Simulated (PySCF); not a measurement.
Isomers of C7H10OSi2, one GFN2-xTB conformer each. Single-point energies are computed at PBE0/pcSseg-1 (PySCF, gas phase, no added dispersion term), electronic only.

```json
{"SMILES": "C1=C[C@H](c2ccco2)[SiH2][SiH2]1", "GFN2-xTB relative energy (kJ/mol)": "53.7"}
{"SMILES": "C#C[Si@@H]1C=C(C(=C)C)[SiH2]O1", "GFN2-xTB relative energy (kJ/mol)": "0.0"}
{"SMILES": "C=C1[SiH2]C([SiH3])=C(C=O)C1=C", "GFN2-xTB relative energy (kJ/mol)": "165.0"}
```

Conformers: `[CH:1]1=[CH:2][C@H:3]([c:4]2[cH:5][cH:6][cH:7][o:8]2)[SiH2:9][SiH2:10]1` with C2–C3–C4–C5 112°, C1–C2–C3–C4 94°, C2–C3–Si9–Si10 23°, C3–Si9–Si10–C1 -18°, C2–C1–Si10–Si9 11°; `[CH:1]#[C:2][Si@@H:3]1[CH:4]=[C:5]([C:6](=[CH2:7])[CH3:8])[SiH2:9][O:10]1` with C4–C5–C6–C7 179°; `[CH2:1]=[C:2]1[SiH2:3][C:4]([SiH3:5])=[C:6]([CH:7]=[O:8])[C:9]1=[CH2:10]` with C4–C6–C7–O8 1°.

What does PBE0/pcSseg-1 give for the same structures?

| SMILES | PBE0/pcSseg-1 E (Eh) | PBE0/pcSseg-1 (kJ/mol) | GFN2-xTB (kJ/mol) | point group |
| --- | --- | --- | --- | --- |
| C#C[Si@@H]1C=C(C(=C)C)[SiH2]O1 | -926.24311 | 0.0 | 0.0 | C1 |
| C1=C[C@H](c2ccco2)[SiH2][SiH2]1 | -926.21370 | 77.2 | 53.7 | C1 |
| C=C1[SiH2]C([SiH3])=C(C=O)C1=C | -926.18202 | 160.4 | 165.0 | C1 |

Both levels put the same isomer lowest; measured from each level's own lowest isomer, the values differ by up to 23.5 kJ/mol (C1=C[C@H](c2ccco2)[SiH2][SiH2]1: 53.7 against 77.2). As drawn, the lowest has a C≡C bond and an Si–O bond, which the highest lacks; the highest has a C=O bond, which the lowest lacks.

Which frontier levels, dipoles and rotational constants go with these structures?

```csv
SMILES,"HOMO (eV, PBE0/pcSseg-1)",LUMO (eV),dipole (D),"A, B, C (MHz)"
C#C[Si@@H]1C=C(C(=C)C)[SiH2]O1,-7.13,-1.44,2.13,"1734, 627.4, 517.6"
C1=C[C@H](c2ccco2)[SiH2][SiH2]1,-6.28,-0.49,0.92,"1925, 711.9, 699.5"
C=C1[SiH2]C([SiH3])=C(C=O)C1=C,-7.01,-2.62,3.44,"1595, 810.7, 545.9"
```

As an exercise, what shares would exp(−E/RT) give at 2000 K from these electronic energies alone (no entropy, no degeneracies)?

RT = 16.629 kJ/mol: C#C[Si@@H]1C=C(C(=C)C)[SiH2]O1 99.0 %, C1=C[C@H](c2ccco2)[SiH2][SiH2]1 1.0 %, C=C1[SiH2]C([SiH3])=C(C=O)C1=C under 0.1 %.

Timing: 3 timed runs behind this (PBE0/pcSseg-1 NMR shielding; inputs of 20 atoms) needed 62 s to 1.7 min of wall time each, on one thread of Arm Neoverse N1 or Arm Neoverse V2. The hosts were shared with other jobs.
